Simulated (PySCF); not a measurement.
Species: cis-RuH2(CO)4, C₄H₂O₄Ru (singlet state).
Cartesian coordinates in Å at the PBE0-D3(BJ)/def2-SVP level; atoms count from 1:
```xyz
11
C4H2O4Ru angstrom
Ru     0.1177   -0.0048    0.1133
H      0.2189    0.0082    1.7454
C      0.3050   -0.0219   -1.8372
O      0.4725   -0.0342   -2.9631
H      1.7482    0.0037    0.2336
C     -1.8352   -0.0151    0.2760
O     -2.9634   -0.0227    0.4281
C      0.3830    1.8858    0.3751
O      0.6134    2.9759    0.6026
C      0.3995   -1.8882    0.4050
O      0.6385   -2.9722    0.6523
```

Method used: PBE0-D3(BJ)/def2-SVP geometry optimisation, gas phase, def2 core potentials past Kr (PySCF).

Problem. Which atoms are bound to Ru1, and at what distances?

Solution. 6 atoms: H5 1.635 Å, H2 1.635 Å, C10 1.927 Å, C8 1.927 Å, C3 1.960 Å, C6 1.960 Å. The nearest atom not counted as bound is O11, at 3.06 Å (others tie with it).

Problem. List the angles at Ru1.

Solution. 
```
     angle  degrees  distance of the outer atoms (Å)
 H5–Ru1–C6    171.0                             3.58
 H2–Ru1–C3    171.0                             3.58
C8–Ru1–C10    156.7                             3.77
 C3–Ru1–C6    100.2                             3.01
 C6–Ru1–C8     97.5                             2.92
 C3–Ru1–C8     97.5                             2.92
C3–Ru1–C10     97.4                             2.92
C6–Ru1–C10     97.4                             2.92
 H2–Ru1–C6     88.8                             2.53
 C3–Ru1–H5     88.7                             2.52
 H2–Ru1–H5     82.2                             2.15
 H2–Ru1–C8     81.3                             2.33
H5–Ru1–C10     81.3                             2.33
 H5–Ru1–C8     81.2                             2.33
H2–Ru1–C10     81.2                             2.33
```

Problem. What is the shape at Ru1?

Solution. Distorted octahedral: the three widest angles are 171.0°, 171.0° and 156.7°, the others run from 81.2° to 100.2°. The Ru–C distances aren't all alike: 1.927 to 1.960 Å.

Problem. What are the other bond lengths?

Solution. C3–O4, C6–O7 1.138 Å; C8–O9, C10–O11 1.137 Å. (A selection.)

Problem. Give some angles away from the centre.

Solution. Ru1–C3–O4 177.0°, Ru1–C8–O9 174.6°.

Problem. What are the rotational constants (commonest isotopes, rigid rotor)?

Solution. A = 1234, B = 944.6, C = 826.6 MHz: an asymmetric top.

Point group: C2v (tolerance 0.08 Å). Charge 0, singlet. No frequency check.

Time and hardware: the PBE0-D3(BJ)/def2-SVP geometry optimisation behind this (11 atoms in its input) took 3.6 min of wall time on one thread of Arm Neoverse N1, with a peak memory of 0.59 GiB. The host was shared, so the time is rough.
